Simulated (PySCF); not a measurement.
# A computed series [M(CN)2]+

Computed with PySCF 2.14.0, PBE0, def2-SVP on the ligands, density fitting, scalar-relativistic core potentials, no spin-orbit coupling, vacuum. Each member is relaxed from one template within its symmetry. Distances are means of the shortest metal–ligand contacts, charges and spins Mulliken's; removal energies are rigid, with the ligand's formal charge and no counterpoise, so too large; for an anion taken off a cation in vacuum most of it is the attraction of opposite charges, and multiply charged cations can part far more cheaply with an electron moved from ligand to metal. lcecp potentials hold a fixed number of 4f electrons in the core, out of states, spins and gaps.

| metal | basis on the metal | point group | M–CN (Å) | charge on M (e) | removal of one CN (eV) | strongest infrared band, degenerate modes summed (cm⁻¹) | unstable modes (below −25 cm⁻¹) |
| --- | --- | --- | --- | --- | --- | --- | --- |
| Eu | lcecp-1-SVP with ECP52 | C2v | 2.284 | 1.61 | 13.50 | 2268 | 0 |

Problem. Order these by the M–CN distance, lowest first.
A. Nd, lcecp-1-SVP with ECP49
B. Tl, def2-SVP with ECP60
C. Tm, lcecp-1-SVP with ECP58
D. La, def2-SVP with ECP46
E. Dy, lcecp-1-SVP with ECP55

Solution. B (2.026), C (2.215), E (2.248), A (2.307), D (2.389).

Problem. What else do they give?

Solution. 
| metal | basis on the metal | point group | M–CN (Å) | charge on M (e) | removal of one CN (eV) | strongest infrared band, degenerate modes summed (cm⁻¹) | unstable modes (below −25 cm⁻¹) |
| --- | --- | --- | --- | --- | --- | --- | --- |
| La | def2-SVP with ECP46 | C2v | 2.389 | 1.62 | 12.91 | 2265 | 0 |
| Nd | lcecp-1-SVP with ECP49 | C2v | 2.307 | 1.58 | 13.33 | 2265 | 0 |
| Dy | lcecp-1-SVP with ECP55 | C2v | 2.248 | 1.58 | 13.75 | 2270 | 0 |
| Tm | lcecp-1-SVP with ECP58 | C2v | 2.215 | 1.56 | 14.00 | 2275 | 0 |
| Tl | def2-SVP with ECP60 | D∞h | 2.026 | 0.79 | 17.32 | 2347 | 0 |

From Nd to Tm the M–CN distance shrinks by 0.09 Å, the lanthanide contraction, and the energy to remove one CN rises by 0.67 eV.

One start shape was tried for each, so a minimum needn't be the lowest isomer.

Time and hardware: 24 timed runs behind this (inputs of 5 atoms) took 0.3 to 36 s of wall time each (median 9.9 s), on 2 threads of various AMD EPYC, Arm Neoverse and Intel Xeon processors. The hosts were shared with other jobs, which can slow a run.
